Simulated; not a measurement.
Reactions of CH8BNOSi (`CNB[SiH2]O`).

Program: an electronic-structure code. Geometries: PBE0-D4/def2-TZVP. ΔE: electronic, gas phase. CBS: MP2 limit from def2 TZ/QZ plus the TZ coupled-cluster correction, frozen cores. This one scheme is used for every species. Functionals use def2-TZVPP. One conformer a species, not always the lowest.

```csv
reaction,CCSD(T)/CBS(def2) (kJ/mol)
`CNB[SiH2]O` + H₂O → `CNBO` + `O[SiH3]`,-128
`CNB[SiH2]O` + `BC` → `CNB[SiH2]C` + `BO`,-56
`CNB[SiH2]O` → `B[Si](C)(N)O`,6
`CNB[SiH2]O` → `B[SiH2]O` + `C=N`,?
`CNB[SiH2]O` + `N=C(N)S` → `N=C(S)N[SiH2]O` + `BNC`,-84
`CNB[SiH2]O` + H₂ → `B[SiH2]O` + CH₃NH₂,?
`CNB[SiH2]O` + `F[SiH](F)N[SiH3]` → `O[SiH2]N[SiH](F)F` + `CNB[SiH3]`,-33
```

Q: Fill in the missing values. (An estimate is asked.)

A: the program gave: `CNB[SiH2]O` → `B[SiH2]O` + `C=N`: +285.2 kJ/mol; `CNB[SiH2]O` + H₂ → `B[SiH2]O` + CH₃NH₂: +144.1 kJ/mol.

Largest T1 diagnostic: 0.014, for `BO`.

Wall times of runs on species here: PBE0-D4/def2-TZVP vibrational analysis (16 runs), 0.15 s to 4.8 min each. They ran on 2 to 4 threads of various AMD EPYC, Arm Neoverse and Intel Xeon processors (where recorded). Some shared hosts; development build.
